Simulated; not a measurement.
Valence configurations of U3+ (all share [Rn]). Method: scalar-relativistic Kohn-Sham, PBEsol, spin-polarised, spherical densities, point nucleus; open shells are filled with parallel spins first (spin-orbit coupling, left out, can overturn this in heavy ions); computed with a radial shooting solver on a logarithmic mesh with Libxc functionals. Energies are relative to 5f3; eigenvalues in eV for spin up.

valence          E (eV)  moment (Bohr magnetons)    e(5f)    e(6d)    e(7p)    e(7s)
5f3               0.000                        3  -26.458        -        -        -
5f2.5 6d0.5       2.192                        3  -28.167  -23.393        -        -
5f1 6d2          11.581                        3  -33.494  -25.799        -        -
5f2 6d1           4.837                        3  -29.912  -24.210        -        -
5f1 6d1 7s1      13.377                        3  -35.393  -27.066        -  -25.215
5f1 7s2          16.281                        1  -37.229        -        -  -25.598
5f1 7s1.5 7p0.5  19.432                        2  -37.865        -  -19.478  -26.309
5f2 7s1           6.034                        3  -31.716        -        -  -24.226
5f1 6d1 7p1      20.127                        3  -36.605  -27.901  -19.181        -
6d2 7p1          29.967                        3        -  -29.502  -19.690        -

NIST lists [Rn] 5f3 as the ground configuration; this level of theory agrees among the configurations tried. The energies are those of spherical high-spin densities, not of single terms.

Time and hardware: 10 timed runs behind this took 0.58 to 0.62 s of wall time each (median 0.61 s), on one thread (processor not recorded).
